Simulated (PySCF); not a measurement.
Computed structure and properties of Ce(CH3)3

System: Ce(CH3)3 (singlet in the valence; each metal's 4f electrons, 1 of them, lie in its core potential, out of spins and levels); start: displaced along the imaginary mode (C3). Method: PySCF 2.14.0, RKS B3LYP, Ce lcecp-1-SVP with ECP47, C def2-SVP, H def2-SVP; non-relativistic Hamiltonian with scalar-relativistic core potentials where named; density fitting; no spin-orbit coupling.

Input of the relaxation:

```python
mol = gto.M(atom='''
Ce    -0.00000    -0.00000    -0.03248
C      2.51789    -0.02379     0.10549
H      2.90510     0.36549    -0.88148
H      2.96523     0.65983     0.87830
H      2.99378    -1.02533     0.25000
C     -1.23834     2.19246     0.10549
H     -1.76907     2.33315    -0.88148
H     -2.05405     2.23805     0.87830
H     -0.60893     3.10536     0.25000
C     -1.27955    -2.16866     0.10549
H     -1.13603    -2.69863    -0.88148
H     -0.91119    -2.89788     0.87830
H     -2.38485    -2.08003     0.25000''',
    basis={'Ce': 'lcecp-1-SVP', 'C': 'def2-SVP', 'H': 'def2-SVP'},
    ecp={'Ce': 'lcecp-1-SVP'},
    charge=0, spin=0)
mf = dft.RKS(mol, xc='B3LYP')
mf.grids.atom_grid = (50, 194)  # f atoms: unpruned, at least (60, 302)
mf = mf.density_fit()  # fitting sets: Ce AutoAux, C def2-universal-JKFIT, H def2-universal-JKFIT
mf.conv_tol = 1e-08; mf.max_cycle = 55
mf.kernel(dm0)  # dm0: converged density of the start geometry
# quasi-Newton relaxation in Cartesian coordinates to a largest gradient under 0.00045 Eh/bohr, steps kept in the point group
```

Run from Python with OMP_NUM_THREADS=2; the lines above give its settings. Where DIIS fails, smearing, a level shift and second-order steps follow.
It took 2.4 min on 2 threads of Intel(R) Xeon(R) Platinum 8259CL CPU @ 2.50GHz (Skylake/Cascade Lake) (shared host), from the converged density of the start.

Course of the relaxation:

```csv
step,energy above end (eV),largest force component within the symmetry (eV/Å)
0,0.2218,0.395
1,0.1849,0.186
2,0.1610,0.205
3,0.1345,0.157
4,0.1024,0.276
5,0.0870,0.109
6,0.0610,0.089
7,0.0354,0.052
10,0.0141,0.087
11,0.0051,0.118
12,0.0007,0.068
13,0.0001,0.022
14,0.0000,0.012
15,0.0000,0.018
```
(The steps between are left out.)

Relaxed geometry (C3):

```xyz
13

Ce    0.0000    0.0000   -0.9391
C     2.2929    0.0009    0.0340
H     3.0858    0.2655   -0.6961
H     2.3752    0.7338    0.8609
H     2.5667   -0.9868    0.4557
C    -1.1473    1.9852    0.0340
H    -1.7728    2.5396   -0.6961
H    -1.8231    1.6901    0.8609
H    -0.4288    2.7162    0.4557
C    -1.1457   -1.9862    0.0340
H    -1.3130   -2.8051   -0.6961
H    -0.5522   -2.4239    0.8609
H    -2.1380   -1.7295    0.4557
```

```
      contact      Å
 Ce1–C2 (CH3)  2.491
 Ce1–C6 (CH3)  2.491
Ce1–C10 (CH3)  2.491
```

On the finer grid (75, 302):

| Quantity | Value |
| --- | --- |
| HOMO | -5.84 eV |
| LUMO | -1.89 eV |
| Dipole about the centre of mass | 4.86 D |
| Set of Mulliken populations of Ce1 outside the core potential | s 2.38, p 6.12, d 1.38, f 0.03 |
| D3(BJ) dispersion energy (not in the energies) | -0.423 eV |

```tsv
atom	Mulliken (e)	Löwdin (e)	spin (e)
Ce1	1.08	0.81	0.00
C2	-0.46	-0.38	0.00
H3	0.02	0.03	0.00
H4	0.04	0.04	0.00
H5	0.04	0.04	0.00
C6	-0.46	-0.38	0.00
H7	0.02	0.03	0.00
H8	0.04	0.04	0.00
H9	0.04	0.04	0.00
C10	-0.46	-0.38	0.00
H11	0.02	0.03	0.00
H12	0.04	0.04	0.00
H13	0.04	0.04	0.00
```

The 4f levels lie in the core potential and are missing. Their spin isn't counted.

On the grid (50, 194), as all that follows. Harmonic modes: a minimum within the noise of the softest modes; lowest 28 cm⁻¹ (negative: unstable), highest 3057 cm⁻¹, zero-point energy 2.653 eV.

Taking off one CH3 (charge -1, singlet; the rest: singlet) in vacuum, both parts rigid, costs 8.98 eV; the small basis without counterpoise inflates it. Most of it is the attraction of opposite charges; other ways to part are cheaper, and one spin state was tried for the rest.

Rigid scan of CH3 along the line from its metal:

```tsv
distance to C2 (Å)	energy (eV)
2.19	0.493
2.29	0.194
2.39	0.043
2.49	0.000
2.59	0.034
2.69	0.123
2.89	0.399
3.19	0.918
3.59	1.607
4.09	2.328
```

One start shape was tried, so this needn't be the lowest isomer.

An lcecp potential fixes the number of 4f electrons, so in runs with it no electron can move into or out of that shell.
